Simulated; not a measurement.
Values are calculated unless marked as measured or tabulated.
La, configuration [Xe] 5d1 6s2.

Code: a radial shooting solver on a logarithmic mesh with Libxc functionals. Model: scalar-relativistic Kohn-Sham, r2SCAN, spin-unpolarised, spherical densities, finite nucleus; meta-GGA in the generalised Kohn-Sham scheme; Fermi nuclear charge, rms radius 4.855 fm.

Energy parts (eV):
| part | energy |
|---|---|
| total | -231132.24 |
| kinetic | 244478.01 |
| electron-nucleus | -559288.43 |
| Hartree | 89219.54 |
| exchange-correlation | -5541.36 |

Orbitals (lengths in bohr, moments of r in powers of bohr; r(max) is where P^2 peaks):
orbital  occ.  eigenvalue (eV)   r(max)
1s          2        -38813.89  0.01608
2s          2        -6197.904  0.09089
2p          6        -5551.762  0.07314
3s          2        -1333.057   0.2600
3p          6        -1125.514   0.2546
3d         10        -827.6286   0.2104
4s          2        -272.2532   0.6084
4p          6        -204.3636   0.6352
4d         10        -105.8052   0.6715
5s          2         -40.1273    1.413
5p          6         -23.1951    1.587
6s          2          -3.7612    3.884
5d          1          -2.9930    2.188

The highest occupied level is 5d at -2.993 eV. For comparison, the ionisation energy in NIST's Atomic Spectra Database is 5.577 eV (measured). In exact Kohn-Sham theory the highest level is minus the ionisation energy, but local and semilocal functionals leave it too shallow, through self-interaction and a potential that decays too fast; potentials with the right tail come closer. The electron density at the nucleus is 3.646e+05 e/bohr^3 (large components only).

Beside tabulated values, note that spin-unpolarised runs miss the spin-polarisation part of the exchange energy of open shells.

Run time: the calculation behind this took 0.12 s (wall time) on one thread (processor not recorded).
